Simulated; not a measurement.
`C[CH2][GeH2][CH3]` → propane + `[GeH2]`  (germylene formation by 1,1-elimination)

Gas-phase electronic energies from the program, PBE0-D4/def2-TZVP geometries. CCSD(T)/CBS adds triple-zeta CCSD(T) − MP2 to the extrapolated MP2 energy (def2 sets, frozen cores). DFT in def2-TZVPP. B3LYP here is the variant with VWN-RPA as its local correlation; programs differ in this. HSE06 is defined as in plane-wave codes. For Ge outer-core shells are correlated without core-valence functions, which leaves a few kJ/mol of doubt a bond. Scalar relativity is left out up to krypton. One conformer a species, not always the lowest.

CCSD(T)/CBS gives +182.7 kJ/mol.

**Question.** Another level gave +166.0 kJ/mol. Which?
A. PBE/def2-TZVPP
B. B3LYP/def2-TZVPP
C. B97M-V/def2-TZVPP
D. HSE06-D4/def2-TZVPP

**Answer.** A. PBE 166.0, HSE06-D4 183.2, B3LYP 145.9, B97M-V 175.8 kJ/mol.

Largest T1 diagnostic among the species: 0.012.

From PBE to PBE0 (25 % exact exchange), in def2-TZVPP and without D4, ΔE moves by +9.5 kJ/mol. At CCSD(T), def2-SVP lies −25.8 kJ/mol from the extrapolated value and def2-TZVPP +4.4 kJ/mol.

CCSD(T)/CBS has its own doubt, a few kJ/mol and more with outer-core shells, so smaller differences from it don't rank the levels.

Wall times of runs on species here (3 to 14 atoms): CCSD(T)/def2-SVP single point (3 runs), 0.55 to 4.6 s each on 2 to 4 threads; HSE06-D4/def2-TZVPP single point, 3.4 s on 4 threads; PBE0-D4/def2-TZVP relaxation (3 runs), 2.7 to 13 s each on 2 to 4 threads; PBE0-D4/def2-TZVP vibrational analysis (3 runs), 3 s to 2.5 min each on 2 to 4 threads. The processor wasn't recorded. The program was a development build.
